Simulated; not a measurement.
Ce, configuration [Kr] 4d10 4f1.5 5s2 5p5.5 5d1 6s2 (fractional occupations, a model configuration). Method: scalar-relativistic Kohn-Sham, PBEsol, spin-polarised, spherical densities, finite nucleus; open shells are filled with parallel spins first (spin-orbit coupling, left out, can overturn this in heavy ions); Fermi nuclear charge, rms radius 4.8771 fm; computed with a radial shooting solver on a logarithmic mesh with Libxc functionals.

Unscreened Slater integrals over Kohn-Sham orbitals (eV). They are taken over the spin-up orbitals.

| integral | value |
|---|---|
| F0(5d,5d) | 8.5081 |
| F2(5d,5d) | 4.2778 |
| F4(5d,5d) | 2.7769 |
| F0(5d,6s) | 6.5785 |
| G2(5d,6s) | 2.0683 |
| F0(5d,4f) | 10.943 |
| F2(5d,4f) | 2.9978 |
| F4(5d,4f) | 1.5445 |
| G1(5d,4f) | 1.8554 |
| G3(5d,4f) | 1.3548 |
| G5(5d,4f) | 0.99892 |
| F0(5d,5p) | 10.251 |
| F2(5d,5p) | 4.6474 |
| G1(5d,5p) | 5.2303 |
| G3(5d,5p) | 3.2092 |
| F0(6s,6s) | 5.7488 |
| F0(6s,4f) | 7.4281 |
| G3(6s,4f) | 0.34788 |
| F0(6s,5p) | 7.1674 |
| G1(6s,5p) | 0.52496 |
| F0(4f,4f) | 22.302 |
| F2(4f,4f) | 10.185 |
| F4(4f,4f) | 6.3111 |
| F6(4f,4f) | 4.5184 |
| F0(4f,5p) | 15.987 |
| F2(4f,5p) | 6.1069 |
| G2(4f,5p) | 3.7537 |
| G4(4f,5p) | 2.7910 |
| F0(5p,5p) | 13.842 |
| F2(5p,5p) | 7.4548 |

Derived for the open shells (J is the average intra-shell exchange parameter used in DFT+U). 4f: F4/F2 = 0.620, F6/F2 = 0.444, J = (286 F2 + 195 F4 + 250 F6)/6435 = 0.8194 eV. 5p: J = F2/5 = 1.491 eV. 5d: Racah B = F2/49 - 5 F4/441 = 0.05582 eV, C = 35 F4/441 = 0.2204 eV, C/B = 3.95, F4/F2 = 0.649, J = (F2 + F4)/14 = 0.5039 eV.

The calculation behind this took 0.37 s of wall time on one thread (processor not recorded).
